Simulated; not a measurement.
Results at the PBE0-D4/def2-TZVP geometry: size of the dipole moment (PBE/def2-TZVPP) 2.11 D; LUMO energy (ωB97M-V/def2-TZVPP) 0.57 eV; HOMO–LUMO gap (PBE/def2-TZVPP) 2.69 eV.

Each molecule was computed in one conformer, which needn't be the lowest.

(1) Which molecule gave them?
A. `SC1CO[SiH2]1`
B. `CC(=S)[SiH2]O`
C. `C[SiH]1C[SiH2]C1`
D. `O=C[SiH2]CS`

Answers

(1) D. The others give `C[SiH]1C[SiH2]C1`: 1.16, 1.90, 5.89; `CC(=S)[SiH2]O`: 2.27, -0.49, 2.03; `SC1CO[SiH2]1`: 0.59, 1.26, 4.32.

Wall-clock time of a run on species here: PBE0-D4/def2-TZVP vibrational analysis, 2 min. It ran on 4 threads of Intel Xeon 6975P-C. Shared host; development build.
